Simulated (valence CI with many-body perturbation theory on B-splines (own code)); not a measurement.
Results of a calculation; reference values are marked as such.
# Sensitivity of CI+MBPT for Cf⁶⁷⁺

Method: configuration interaction combined with many-body perturbation theory (CI+MBPT): three valence electrons over a frozen Dirac-Fock core [Ar] 3d10, radial functions for each j: 6 s, 6 p, 5 d, 3 f, 1 g, with the one-electron correlation potential Σ1 (screened to all orders), the two-electron term Σ2, the three-electron term Σ3, Breit, model QED; selected single and double excitations, second order for the rest, scaled by the run's own slope (own B-spline code, finite nucleus).

No measured spectrum was set against this ion. As an estimate, large intervals hold to a few tenths of a per cent, small ones and those within an open d or f shell to about a per cent.

The reference run has the lowest level (4s^2 4p1/2) J=1/2 and an ionisation energy of 5194.12 eV. Its largest variational space holds 2920 state functions.

Levels are named by their leading jj configuration (3d3/2^4 stands for four electrons in 3d with j = 3/2), which in mixed levels can hold well under half, so a name can repeat and another be missing. Letters in brackets count levels of one name in rising energy.

```tsv
Level	Reference (cm⁻¹)	Shift (cm⁻¹)
(4s 4p1/2^2) J=1/2	1343300	-141
(4s^2 4p3/2) J=3/2	3608280	-277
(4s 4p1/2 4p3/2) J=3/2 [a]	4776740	-1047
(4s 4p1/2 4p3/2) J=5/2	4884010	-576
(4s 4p1/2 4p3/2) J=3/2 [b]	5022070	-212
(4s 4p1/2 4p3/2) J=1/2	5043570	-200
(4s^2 4d3/2) J=3/2	5639850	+515
(4s^2 4d5/2) J=5/2	6336870	+291
(4p1/2^2 4p3/2) J=3/2	6356530	-688
(4s 4p1/2 4d3/2) J=3/2 [a]	6705140	-876
(4s 4p1/2 4d3/2) J=5/2	6807670	-377
(4s 4p1/2 4d3/2) J=1/2	6964280	+290
```

The ionisation energy moves by -0.21 eV.

Task: Which of these changes was made?
A. hole-hole ladder in Σ2 on → off; Breit term on → off; QED terms on → off
B. QED terms on → off
C. three-electron term on → off
D. correlating orbitals by l 3 3 3 2 1 → 2 2 1 1 0; natural orbitals for correlation on → off

Result: D. correlating orbitals by l 3 3 3 2 1 → 2 2 1 1 0; natural orbitals for correlation on → off.

Run times: 5 timed runs behind this took 17 to 22 s of wall time each (median 21 s), on one thread of Intel Xeon Platinum 8375C (Ice Lake). The hosts were shared with other jobs.
